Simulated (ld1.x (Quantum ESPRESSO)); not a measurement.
# Logarithmic derivatives: Bk (Z = 97), ultrasoft

```json
{
  "Element": "berkelium",
  "Generator": "ld1.x (Quantum ESPRESSO) 7.5",
  "Type": "ultrasoft",
  "Functional": "PW91",
  "Relativity": "scalar-relativistic",
  "Frozen core": "[Rn] 5f8",
  "Valence charge": "3",
  "Reference configuration": "6d1 7s1 7p0 (charge +1)",
  "Partial waves": "7s (bound): rcut 2.70, rcutus 3.00 bohr; 7s channel at 1.3 Ry: rcut 2.70, rcutus 3.00 bohr; 7p (bound, empty): rcut 3.45, rcutus 3.75 bohr; 7p channel at 0.6 Ry: rcut 3.45, rcutus 3.75 bohr; 6d (bound): rcut 3.10, rcutus 3.45 bohr; 6d channel at 0.1 Ry: rcut 3.10, rcutus 3.45 bohr",
  "Local potential": "all-electron potential smoothed inside 2.55 bohr (lloc = -1)",
  "Core correction": "a·sin(br)/r model core inside 2.65 bohr",
  "Augmentation charge": "PSQ, inside the norm-conserving radii"
}
```

The phase is arctan(r·u′/u) with u = r·R(r), unwrapped; energies in Ry, scanned from -3 to 5 Ry. A pole is an energy at which the radial function vanishes at the test radius. The pseudo phase is shifted by a multiple of π to meet the all-electron one at the reference energy, and phase errors are pseudo minus all-electron; the curves can meet again beyond the range given. Levels narrower than the energy grid can be missing from the lists of poles. Where the grid stepped over a known ghost or core level, its pole and its step of π were put in at the level’s energy.

A narrow feature of the pseudo curve, probably an extra level, lies near -0.10 Ry in the p channel; the grid steps over it, so the window and error are not given (n/a).

Task: For each channel, where are the poles, and over which energies does the pseudopotential scatter like the atom?

Result:

| channel | radius (bohr) | reference energy (Ry) | poles, all-electron | poles, pseudo | unbroken range about the reference energy with phases within 0.05 rad | phase error 1 Ry above the reference energy (rad) |
| --- | --- | --- | --- | --- | --- | --- |
| s | 4.03 | -0.74 | -0.17, 3.57 | -2.23, -0.17, 3.47 | -2.2 to 4.5 | -0.000 |
| p | 4.03 | -0.41 | -2.42, 0.81, 4.96 | 0.81, 4.18 | n/a | n/a |
| d | 4.03 | -0.58 | -0.36, 2.41 | -2.00, -0.36, 1.46 | -1.7 to 0.5 | -0.018 |

Note: ghost state, extra bound levels that the all-electron valence spectrum of the same l lacks: s at -30.3 eV (d not tested). A true bound ghost makes a file unfit for plane-wave use. Its overlap operator is not positive definite in a basis up to 400 Ry (lowest eigenvalue d -1.64), so the file is unfit for use: the generalised eigenproblem breaks down once the basis is large enough, and its test numbers describe a broken file.

Phases in the s channel:

```tsv
E (Ry)	all-electron	pseudo
-3.00	1.398	4.539
-2.52	1.372	4.513
-2.04	1.329	1.329
-1.56	1.237	1.236
-1.08	0.821	0.820
-0.60	-1.275	-1.275
-0.12	-1.587	-1.587
0.36	-1.710	-1.710
0.84	-1.865	-1.865
1.32	-2.461	-2.461
1.80	-4.205	-4.207
2.28	-4.529	-4.532
2.76	-4.630	-4.634
3.24	-4.684	-4.690
3.72	-4.724	-4.735
4.20	-4.760	-4.784
4.68	-4.803	-4.872
```

Run time: the run behind this needed 1.1 s (wall time) on one thread (processor not recorded).
